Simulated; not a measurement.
Results of a calculation; reference values are marked as such.
Species: Lr0.5-. Configuration: [Rn] 5f14 7s2 7p(up 0.75, down 0.75) (fractional occupations, a model configuration). Code: a radial shooting solver on a logarithmic mesh with Libxc functionals. Model: scalar-relativistic Kohn-Sham, LDA (Slater exchange, Perdew-Wang correlation), spin-polarised, spherical densities, point nucleus.

X-ray form factor f0, the Fourier transform of the density (f0(0) = 103.5):

| sin(theta)/lambda (1/angstrom) | f0 (electrons) |
|---|---|
| 0.05 | 101.448 |
| 0.1 | 97.499 |
| 0.15 | 93.097 |
| 0.2 | 88.430 |
| 0.25 | 83.631 |
| 0.3 | 78.870 |
| 0.4 | 70.039 |
| 0.5 | 62.577 |
| 0.6 | 56.454 |
| 0.8 | 47.171 |
| 1 | 40.463 |
| 1.25 | 34.183 |
| 1.5 | 29.176 |
| 2 | 21.378 |

The run behind this took 0.52 s of wall time on one thread (processor not recorded).
